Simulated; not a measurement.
Species: MgF (charge +1, singlet). 
Geometry from a B3LYP-D3(BJ)/def2-TZVP optimisation:
```xyz
2

Mg     0.0000     0.0000    -0.7312
F      0.0000     0.0000     0.9749
```
Charge +1, spin multiplicity 1.

Wanted: vertical triplet-singlet gap (E(triplet) - E(singlet); each state is the SCF solution reached for its spin), in kJ/mol. Cores are frozen in MP2, double hybrids, RPA and coupled cluster. Open shells: UHF or UKS. Spin-orbit coupling is left out. Non-relativistic. Basis-set limits of correlation are two-point, X^-3; Hartree-Fock from the larger set. [CCSD(T)-MP2]/basis is that difference in the basis named.

| level | program | vertical triplet-singlet gap (kJ/mol) |
|---|---|---|
| PBE/def2-TZVPD | unnamed code | 521.6 |
| PBE0/def2-TZVPD | unnamed code | 490.1 |
| CAM-B3LYP/def2-TZVPD | unnamed code | 499.5 |
| B2PLYP/def2-TZVPD | unnamed code | 509.0 |
| RI-MP2/def2-QZVPPD | unnamed code | 558.4 |
| RI-MP2/CBS(def2-TZVPPD,def2-QZVPPD)+[CCSD(T)-MP2]/def2-QZVPPD | unnamed code | 535.8 |
| CCSD(T)/CBS(def2-TZVPPD,def2-QZVPPD) | unnamed code | 535.8 |
